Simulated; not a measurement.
Ionisation ladder of dubnium, from Db to Db7+. Each ion is in the ground configuration listed by NIST, and IE = E(next ion) - E(this ion). All-electron calculation, non-relativistic Kohn-Sham, r2SCAN, spin-unpolarised, spherical densities, point nucleus; meta-GGA in the generalised Kohn-Sham scheme; relativity is left out, which matters for an element this heavy. Program: a radial shooting solver on a logarithmic mesh with Libxc functionals.

species,configuration,"IE, Delta-SCF (eV)",<r> HOMO (bohr),"IE, NIST (eV)",kind,error (eV)
Db,[Rn] 5f14 6d3 7s2,9.399,3.97,6.8,theory,+2.599
Db+,[Rn] 5f14 6d2 7s2,13.533,3.53,14,theory,-0.467
Db2+,[Rn] 5f14 6d2 7s1,19.261,3.35,23,theory,-3.839
Db3+,[Rn] 5f14 6d2,33.932,1.99,33,theory,+0.932
Db4+,[Rn] 5f14 6d1,45.176,1.89,43,theory,+2.176
Db5+,[Rn] 5f14,100.57,1.46,86,theory,+14.6
Db6+,[Rn] 5f13,122.55,1.42,99,theory,+23.7
Db7+,[Rn] 5f12,145.44,1.38,126,theory,+19.4

Reference values: NIST Atomic Spectra Database (exp. = measured, semi-emp. = semi-empirical, theory = theoretical value adopted there). Errors are taken from the NIST values before rounding. The ionisation energy per charge of the ion left behind rises most, in proportion, at Db5+ ([Rn] 5f14), from 9.035 to 16.762 eV. Relativity is left out here, which matters for elements this heavy. Spin polarisation and multiplet splitting are left out, so open shells lie too high by an amount that depends on their filling.

Beside tabulated values, note that spin-unpolarised runs miss the spin-polarisation part of the exchange energy of open shells.

Time and hardware: 9 timed runs behind this took 0.12 to 3.2 s of wall time each (median 0.14 s), on one thread (processor not recorded).
